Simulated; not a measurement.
Lv, 116 electrons, occupied as [Rn] 5f14 6d10 7p4 6f2 (a chosen configuration; the ground configuration is not known).

Method: scalar-relativistic Kohn-Sham, r2SCAN, spin-unpolarised, spherical densities, finite nucleus; meta-GGA in the generalised Kohn-Sham scheme; Fermi nuclear charge, rms radius 6.12 fm (estimated from 0.836 A^(1/3) + 0.57 fm); computed with a radial shooting solver on a logarithmic mesh with Libxc functionals.

Energy parts (eV):
| part | energy |
|---|---|
| total | -1405465.80 |
| kinetic | 1924661.77 |
| electron-nucleus | -3801346.24 |
| Hartree | 491057.76 |
| exchange-correlation | -19839.09 |

Orbitals (lengths in bohr, moments of r in powers of bohr; r(max) is where P^2 peaks; r(90%) holds 90 % of the orbital's charge):
orbital  occ.  eigenvalue (eV)       <r>      <r^4>    r(max)  r(90%)
1s          2        -212219.5  0.009131  4.918e-08  0.004745  0.0176
2s          2        -44070.98   0.03841  5.820e-06   0.03185  0.0611
2p          6        -32192.30   0.03966  7.705e-06   0.03032  0.0654
3s          2        -11956.94    0.1008  0.0002094   0.09299   0.149
3p          6        -8799.006    0.1118  0.0003327    0.1029   0.168
3d         10        -7022.406    0.1037  0.0002732   0.08575   0.160
4s          2        -3507.221    0.2150   0.003884    0.2066   0.307
4p          6        -2485.940    0.2444   0.006641    0.2345   0.352
4d         10        -1808.564    0.2529   0.008135    0.2377   0.372
4f         14        -1199.922    0.2393   0.007241    0.2000   0.363
5s          2        -961.8325    0.4230    0.05524    0.4110   0.594
5p          6        -621.2469    0.4932     0.1040    0.4752   0.696
5d         10        -370.3187    0.5529     0.1735    0.5209   0.794
5f         14        -142.4240    0.6397     0.3601    0.5651   0.954
6s          2        -208.0792    0.8440     0.8726    0.8019    1.18
6p          6        -110.9655     1.049      2.142    0.9742    1.48
6d         10         -40.9047     1.376      7.100     1.206    2.01
6f          2          -0.4587     9.677      25650     8.316    16.0
7s          0         -34.0289     1.892      23.04     1.713    2.70
7p          4         -14.6839     2.625      87.83     2.326    3.77
7d          0          -3.0582     4.740       1169     3.780    7.24

The highest occupied level is 6f at -0.459 eV. The configuration is held as typed, so some empty levels lie below it. The density falls to 0.001 e/bohr^3 at r = 4.69 bohr.

The run behind this took 0.24 s on one thread (processor not recorded).
